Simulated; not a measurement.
C2H5BBrCl, SMILES `CCB(Cl)Br`, relaxed with RKS PBE0-D4/def2-TZVP in the Gaussian-basis code of the program from a PBE-D4/def2-SVP geometry. The force threshold is 0.005 eV/Å; the program also tests the step.

Charge 0, multiplicity 1.

Start:

```xyz
10

C     0.459    0.325    1.160
C    -0.506   -0.234    0.110
B    -0.073   -0.161   -1.395
Cl    1.453    0.559   -1.904
Br   -1.233   -0.873   -2.765
H     1.435   -0.200    1.133
H     0.668    1.400    0.986
H     0.050    0.222    2.184
H    -0.752   -1.303    0.317
H    -1.502    0.266    0.173
```

| step | energy (eV) | largest force (eV/Å) | largest move (Å) |
| --- | --- | --- | --- |
| 1 | -85389.0548 | 0.543 | 0.000 |
| 2 | -85389.0850 | 0.165 | 0.022 |
| 3 | -85389.0881 | 0.048 | 0.010 |
| 4 | -85389.0882 | 0.017 | 0.002 |
| 5 | -85389.0882 | 0.009 | 0.005 |
| 6 | -85389.0882 | 0.009 | 0.003 |
| 7 | -85389.0882 | 0.000 | 0.003 |

End:

```xyz
10

C     0.456    0.325    1.151
C    -0.504   -0.235    0.110
B    -0.069   -0.158   -1.381
Cl    1.445    0.543   -1.890
Br   -1.228   -0.856   -2.742
H     1.417   -0.192    1.123
H     0.654    1.384    0.979
H     0.048    0.219    2.158
H    -0.735   -1.288    0.317
H    -1.483    0.259    0.176
```

Run time 33 s (4 threads of a server CPU on a shared host); peak host memory 0.64 GiB.
